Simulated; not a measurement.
Results of a calculation; reference values are marked as such.
Kinetic energies: the exact non-interacting value of the Kohn-Sham orbitals and orbital-free approximations, as 100 (|E| - |E exact|)/|E exact|, negative where the magnitude is too small. Species: Ra2+ [Rn]; Re73+ [He]; Re [Xe] 4f14 5d5 6s2; Al12+ 1s1; Pa76+ [Ne] 3s2 3p3. Level of theory: non-relativistic Kohn-Sham, exchange-only PBE, spin-polarised, spherical densities, point nucleus (a radial shooting solver on a logarithmic mesh with Libxc functionals). Every spin shell is full or empty, so the densities are truly spherical. Functionals are evaluated on that one density, not self-consistently.

[
 {"functional": "exact (hartree)", "Ra2+": "23092.3", "Re73+": "5577.27", "Re": "15783.7", "Al12+": "84.4155", "Pa76+": "17627.7"},
 {"functional": "Thomas-Fermi", "Ra2+": "-4.46", "Re73+": "-8.26", "Re": "-4.75", "Al12+": "-8.27", "Pa76+": "-6.61"},
 {"functional": "von Weizsacker", "Ra2+": "-65.72", "Re73+": "0.00", "Re": "-63.79", "Al12+": "0.00", "Pa76+": "-50.57"},
 {"functional": "TF + vW", "Ra2+": "+29.82", "Re73+": "+91.74", "Re": "+31.46", "Al12+": "+91.73", "Pa76+": "+42.82"},
 {"functional": "TF + vW/9", "Ra2+": "-0.65", "Re73+": "+2.85", "Re": "-0.73", "Al12+": "+2.84", "Pa76+": "-1.12"},
 {"functional": "TF + vW/5", "Ra2+": "+2.40", "Re73+": "+11.74", "Re": "+2.49", "Al12+": "+11.73", "Pa76+": "+3.28"},
 {"functional": "LC94", "Ra2+": "+0.04", "Re73+": "+2.33", "Re": "-0.02", "Al12+": "+2.32", "Pa76+": "-0.40"},
 {"functional": "APBEK", "Ra2+": "+0.06", "Re73+": "+2.17", "Re": "+0.01", "Al12+": "+2.17", "Pa76+": "-0.32"},
 {"functional": "revAPBEK", "Ra2+": "+0.19", "Re73+": "+3.07", "Re": "+0.16", "Al12+": "+3.06", "Pa76+": "-0.08"},
 {"functional": "Perdew 92", "Ra2+": "-0.64", "Re73+": "+2.87", "Re": "-0.72", "Al12+": "+2.86", "Pa76+": "-1.11"},
 {"functional": "Thakkar", "Ra2+": "-0.79", "Re73+": "+2.52", "Re": "-0.79", "Al12+": "+2.52", "Pa76+": "-0.85"},
 {"functional": "Pearson", "Ra2+": "-0.79", "Re73+": "-2.25", "Re": "-0.89", "Al12+": "-2.26", "Pa76+": "-1.68"},
 {"functional": "LKT", "Ra2+": "+15.36", "Re73+": "+62.74", "Re": "+16.28", "Al12+": "+62.72", "Pa76+": "+23.36"},
 {"functional": "PG1", "Ra2+": "+11.97", "Re73+": "+55.43", "Re": "+12.70", "Al12+": "+55.41", "Pa76+": "+18.58"},
 {"functional": "DePristo-Kress", "Ra2+": "-0.18", "Re73+": "+3.05", "Re": "-0.23", "Al12+": "+3.02", "Pa76+": "-0.49"},
 {"functional": "Ernzerhof", "Ra2+": "-0.45", "Re73+": "+6.81", "Re": "-0.51", "Al12+": "+6.79", "Pa76+": "-0.63"}
]

Timing: 5 timed runs behind this took 0.07 to 0.42 s of wall time each (median 0.16 s), on one thread (processor not recorded).
